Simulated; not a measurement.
All-electron atom: Ac38+ in [Kr] 4d10 4f5.

All-electron calculation, Dirac Kohn-Sham, LB94 model potential, spin-unpolarised, spherical densities, finite nucleus; open shells fill j = l - 1/2 first; Fermi nuclear charge, rms radius 5.6697 fm. Program: a radial shooting solver on a logarithmic mesh with Libxc functionals.

Energy parts (hartree):
kinetic: 30225.8401
electron-nucleus: -61202.5815
Hartree: 6412.5236
(The LB94 potential has no energy functional, so no total or exchange-correlation energy is given.)

Orbitals (lengths in bohr, moments of r in powers of bohr; r(90%) holds 90 % of the orbital's charge):
[
 {"orbital": "1s1/2", "occ.": "2", "eigenvalue (hartree)": "-3990.551", "r(90%)": "0.0264"},
 {"orbital": "2s1/2", "occ.": "2", "eigenvalue (hartree)": "-781.5227", "r(90%)": "0.0937"},
 {"orbital": "2p1/2", "occ.": "2", "eigenvalue (hartree)": "-755.9600", "r(90%)": "0.0813"},
 {"orbital": "2p3/2", "occ.": "4", "eigenvalue (hartree)": "-635.6329", "r(90%)": "0.0943"},
 {"orbital": "3s1/2", "occ.": "2", "eigenvalue (hartree)": "-235.8074", "r(90%)": "0.227"},
 {"orbital": "3p1/2", "occ.": "2", "eigenvalue (hartree)": "-224.0174", "r(90%)": "0.218"},
 {"orbital": "3p3/2", "occ.": "4", "eigenvalue (hartree)": "-196.3298", "r(90%)": "0.242"},
 {"orbital": "3d3/2", "occ.": "4", "eigenvalue (hartree)": "-177.1550", "r(90%)": "0.217"},
 {"orbital": "3d5/2", "occ.": "6", "eigenvalue (hartree)": "-171.4279", "r(90%)": "0.224"},
 {"orbital": "4s1/2", "occ.": "2", "eigenvalue (hartree)": "-95.12204", "r(90%)": "0.463"},
 {"orbital": "4p1/2", "occ.": "2", "eigenvalue (hartree)": "-89.84506", "r(90%)": "0.463"},
 {"orbital": "4p3/2", "occ.": "4", "eigenvalue (hartree)": "-81.92318", "r(90%)": "0.504"},
 {"orbital": "4d3/2", "occ.": "4", "eigenvalue (hartree)": "-73.40315", "r(90%)": "0.503"},
 {"orbital": "4d5/2", "occ.": "6", "eigenvalue (hartree)": "-71.83391", "r(90%)": "0.514"},
 {"orbital": "4f5/2", "occ.": "5", "eigenvalue (hartree)": "-61.18663", "r(90%)": "0.490"},
 {"orbital": "4f7/2", "occ.": "0", "eigenvalue (hartree)": "-60.73414", "r(90%)": "0.495"},
 {"orbital": "5s1/2", "occ.": "0", "eigenvalue (hartree)": "-50.96641", "r(90%)": "0.815"},
 {"orbital": "5p1/2", "occ.": "0", "eigenvalue (hartree)": "-48.55588", "r(90%)": "0.828"},
 {"orbital": "5p3/2", "occ.": "0", "eigenvalue (hartree)": "-45.50648", "r(90%)": "0.881"}
]

The highest occupied level is 4f5/2 at -1665.0 eV. For comparison, the ionisation energy in NIST's Atomic Spectra Database is 1680 eV (theoretical). In exact Kohn-Sham theory the highest level is minus the ionisation energy, but local and semilocal functionals leave it too shallow, through self-interaction and a potential that decays too fast; potentials with the right tail come closer. The density falls to 0.001 e/bohr^3 at r = 1.02 bohr. Summed over all electrons, <r^2> = 3.517 bohr^2, which gives a Langevin (diamagnetic) susceptibility term of -2.79 x 10^-6 cm^3/mol.

Beside tabulated values, note that spin-unpolarised runs miss the spin-polarisation part of the exchange energy of open shells.

The run behind this took 0.13 s (wall time) on one thread (processor not recorded).
